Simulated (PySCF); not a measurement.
C3H4Cl2Ge, SMILES ClC1=[CH][Ge@H]([Cl])[CH2]1. Atoms are numbered in the order given.

```xyz
10

Cl     3.1348     0.1660    -0.3001
C      1.3929     0.2067    -0.2186
C      0.6370     1.0574     0.5265
Ge    -0.9752     0.2696    -0.2278
Cl    -2.2308    -0.8782     1.1425
C      0.5478    -0.7560    -1.0277
H      0.9722     1.8417     1.2172
H     -1.9300     1.1039    -1.1161
H      0.6241    -1.8098    -0.6925
H      0.7057    -0.7036    -2.1237
```
Charge 0, spin multiplicity 1.

The structure is a stationary point at PBE-D3(BJ)/def2-SVP. The structure was generated by enumeration; whether it is a known compound was not checked.

Level of theory: PBE/def2-TZVP (PySCF).

Atomic charges (e):

```
atom  meta-Löwdin  Mulliken    IAO
----  -----------  --------  -----
Cl1         -0.03     -0.08      ?
C2           0.03      0.06      ?
C3          -0.34     -0.23  -0.41
Ge4          0.66      0.40   0.78
Cl5         -0.30     -0.30      ?
C6          -0.40     -0.28  -0.50
H7           0.14      0.14      ?
H8          -0.04      0.02  -0.06
H9           0.14      0.14   0.17
H10          0.13      0.14   0.16
```

### Question
Fill in the missing entries. (An estimate is asked for; the answer gives what the named calculation found.)

### Answer

- Cl1, IAO: -0.01
- C2, IAO: 0.01
- Cl5, IAO: -0.30
- H7, IAO: 0.17
